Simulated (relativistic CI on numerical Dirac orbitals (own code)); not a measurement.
## Energy levels of Cf³⁶⁺

Computed by Dirac-Coulomb-Breit CI, separate exchange-only KLI orbitals for each configuration, model QED, unscaled Slater integrals (own radial code, finite nucleus).

Configuration list (outside the closed core [Kr]): 4d10.4f14.5s2, 4d10.4f14.5s.5p, 4d10.4f14.5s.5d, 4d10.4f14.5s.5f, 4d10.4f14.5p.5d, 4d10.4f13.5s2.5p, 4d10.4f14.5s.5g, 4d10.4f13.5s2.5d, 4d10.4f14.5s.6s, 4d10.4f14.5p.5g, 4d10.4f14.5d.5f, 4d10.4f14.5s.6p, 4d10.4f13.5s2.5f, 4d10.4f14.5s.6d, 4d10.4f13.5s2.6s, 4d9.4f14.5s2.5p, 4d10.4f14.5s.6f, 4d10.4f14.5p2, 4d10.4f13.5p3, 4d10.4f13.5p2.5d, 4d10.4f14.5d2, 4d10.4f13.5p.5d2, 4d10.4f13.5d3, 4d10.4f14.5f2, 4d10.4f13.5p.5f2, 4d10.4f13.5d.5f2, 4d10.4f14.5p.5f, 4d10.4f13.5p2.5f, 4d10.4f13.5p.5d.5f, 4d10.4f14.5g2, 4d10.4f13.5p.5g2, 4d10.4f13.5d.5g2, 4d10.4f14.5d.5g, 4d10.4f13.5p.5d.5g, 4d10.4f13.5d2.5g. Double excitations out of closed p, d and f shells are left out; levels of such configurations are missing from the list, as are those of other unlisted configurations, and high levels can miss mixing partners. These lack a partner that the ground configuration has and come out too high: 4d10.4f13.5s2.6s, 4d9.4f14.5s2.5p, 4d10.4f13.5s2.5f.

```
No.     Configuration  Term  J   E (eV)    %  Landé g  Lifetime (s)
  1     4d10.4f14.5s2    1S  0    0.000  100                       
  2   4d10.4f14.5s.5p   3P°  0   71.926  100                       
  3   4d10.4f14.5s.5p   3P°  1   77.737   73    1.361      4.31e-11
  4     4d10.4f14.5p2    3P  0  162.667   69               7.53e-12
  5   4d10.4f14.5s.5p   3P°  2  183.930  100    1.497      1.34e-07
  6   4d10.4f14.5s.5p   1P°  1  195.781   73    1.132      8.88e-13
  7     4d10.4f14.5p2    3P  1  269.093  100    1.498      1.16e-12
  8     4d10.4f14.5p2    1D  2  270.359   64    1.162      1.84e-12
  9  4d10.4f13.5s2.5p    3D  3  292.472   57    1.203      1.30e-08
 10  4d10.4f13.5s2.5p    3G  4  293.032   43    1.075      1.33e-02
 11  4d10.4f13.5s2.5p    3G  3  309.306   75    0.815      1.53e-07
 12  4d10.4f13.5s2.5p    3F  2  310.593   41    0.899      1.45e-11
 13   4d10.4f14.5s.5d    3D  1  313.112  100    0.496      6.28e-13
 14   4d10.4f14.5s.5d    3D  2  315.968   73    1.120      6.00e-13
 15   4d10.4f14.5s.5d    3D  3  333.527  100    1.331      1.94e-12
 16   4d10.4f14.5s.5d    1D  2  338.644   72    1.057      1.79e-12
 17     4d10.4f14.5p2    3P  2  382.991   62    1.306      5.89e-13
 18     4d10.4f14.5p2    1S  0  388.557   69               6.74e-13
 19   4d10.4f14.5p.5d   3F°  2  389.907   76    0.757      1.13e-11
 20   4d10.4f14.5p.5d   3D°  1  401.456   52    0.823      4.84e-13
 21  4d10.4f13.5s2.5p    3G  5  404.229  100    1.195      1.28e-07
 22  4d10.4f13.5s2.5p    1D  2  404.881   53    1.060      1.96e-09
 23  4d10.4f13.5s2.5p    1F  3  406.249   43    1.134      9.15e-09
 24  4d10.4f13.5s2.5p    3F  4  407.754   72    1.176      1.22e-07
 25   4d10.4f14.5p.5d   3P°  2  416.594   48    1.281      1.82e-12
 26   4d10.4f14.5p.5d   3F°  3  416.809   52    1.110      2.48e-12
 27  4d10.4f13.5s2.5p    3D  1  419.708  100    0.490      3.02e-09
 28  4d10.4f13.5s2.5p    3G  4  421.869   53    1.032      1.26e-07
 29  4d10.4f13.5s2.5p    3F  2  423.169   55    0.863      5.72e-09
 30  4d10.4f13.5s2.5p    3F  3  424.350   49    0.990      7.58e-08
```

Energies count from the lowest computed level; ° marks odd parity; lifetimes are radiative, by E1, M1, E2, M2, E3 decay to levels of this space only; some are left blank where a channel outside the calculation adds to the decay or the decay crosses a small, uncertain gap.

The mean weight of the leading LS term, summed over parents, in these 30 levels is 71 %, and that of the leading jj configuration (from the same eigenvectors) 99 %, so jj coupling describes them better and the LS labels are nominal.

At this charge energies of transitions that change n are usually good to better than 1 %, and those within a shell (Δn = 0) to a few per cent.

LS names give the leading component of a level, which can be under half, so a name can repeat, a term be missing and a line seem to break the LS rules.

Cost: the run behind this took 17 s of wall time on one thread of Arm Neoverse V1. The host was shared with other jobs.
